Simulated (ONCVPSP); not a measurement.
**Pa (Z = 91), ONCV: configuration errors across variants**

* Element: Pa (Z = 91)
* Generator: ONCVPSP 4.0.1
* Type: optimised norm-conserving Vanderbilt (ONCV)
* Functional: LDA (Perdew-Zunger)
* Relativity: fully relativistic
* Frozen core: [Xe] 4f14 5d10
* Valence charge: 13
* Reference configuration: 5f2 6s2 6p6 6d1 7s2
* Partial waves: 6s+7s: rc 2.50 bohr, ncon 4, nbas 8, qcut 5.8 1/bohr, 2 projectors; 6p: rc 2.10 bohr, ncon 3, nbas 7, qcut 3.2 1/bohr, 2 projectors, debl 1.9 Ha; 6d: rc 3.55 bohr, ncon 4, nbas 8, qcut 4.3 1/bohr, 1 projector; 5f: rc 2.10 bohr, ncon 4, nbas 9, qcut 9.5 1/bohr, 1 projector
* Local potential: polynomial inside 1.90 bohr (lpopt 5, dvloc0 0 Ha)
* Core correction: Teter function, fcfact 2, rcfact 1.15

Open shells are filled in proportion to 2j + 1.

All-electron excitation energies from the reference (eV): (1) 5f2 6s2 6p6 6d1 7s1 6.810; (2) 5f2 6s2 6p6 6d1 7s0 18.922; (3) 5f3 6s2 6p6 6d1 7s0 9.092.

2 further variants failed, have other tests or too few solved ones, and are left out.

Errors AE − PS in meV (a dash: test not solved or not reliable):

| change | (1) | (2) | (3) | bound ghosts | GHOST(+) flags above zero |
| --- | --- | --- | --- | --- | --- |
| base | +0.2 | +0.5 | +37 | none | s, p3/2 |
| d: qcut 5.7 | +0.2 | +0.3 | +36 | none | s, p3/2 |
| core correction Teter function, parameters optimised by the program | -5.4 | -42 | +4.5 | none | s, p3/2 |
| local potential polynomial inside 1.90 bohr (lpopt 5, dvloc0 7.5 Ha) | +0.3 | +1.3 | +33 | none | d5/2, d3/2 |
| core correction Teter function, fcfact 3.4, rcfact 1.15 | +0.2 | +0.4 | +35 | none | s, p3/2 |

Task: Give the same row for: s: qcut 6.2; p: qcut 3.4; d: qcut 4.6; f: qcut 10.1.

Result: +0.2, +1.0, +29; bound ghosts: none; GHOST(+) flags above zero: s, p3/2.

Run times: 6 timed runs behind this needed 9.1 to 9.8 s of wall time each (median 9.2 s), on one thread (processor not recorded).
